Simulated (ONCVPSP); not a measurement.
## Building the ONCV potential for Sn (PBEsol, scalar-relativistic).

ONCVPSP 4.0.1 input, shortened (lines: element, Z, core and valence counts, functional; n l f; lmax; l rc ep ncon nbas qcut; lloc lpopt rc5 dvloc0; l nproj debl; icmod fcfact rcfact), PBEsol, scalar-relativistic:

```
  Sn 50.00    9    2  -116133      upf
    1    0    2.00
    2    0    2.00
    2    1    6.00
    3    0    2.00
    3    1    6.00
    3    2   10.00
    4    0    2.00
    4    1    6.00
    4    2   10.00
    5    0    1.00
    5    1    3.00
    2
    0    2.00    0.00    3    6    3.10
    1    2.15    0.00    3    6    4.30
    2    1.75    0.32    4    8    5.40
    4    4    1.60   -1.00
    0    2    1.10
    1    2    3.40
    2    2    2.90
    3    2.75    1.55
```

(1) Does the generator finish with these settings?

Results:

(1) No. ONCVPSP 4.0.1 stopped with "ERROR pspot: first pseudo wave function has node, program will stop": the optimised pseudo-wave of the first projector has a node, so the radial equation cannot be inverted for a potential. It happened in the d channel.

Timing: the ONCVPSP run behind this lasted 1.9 s of wall time on one thread (processor not recorded).
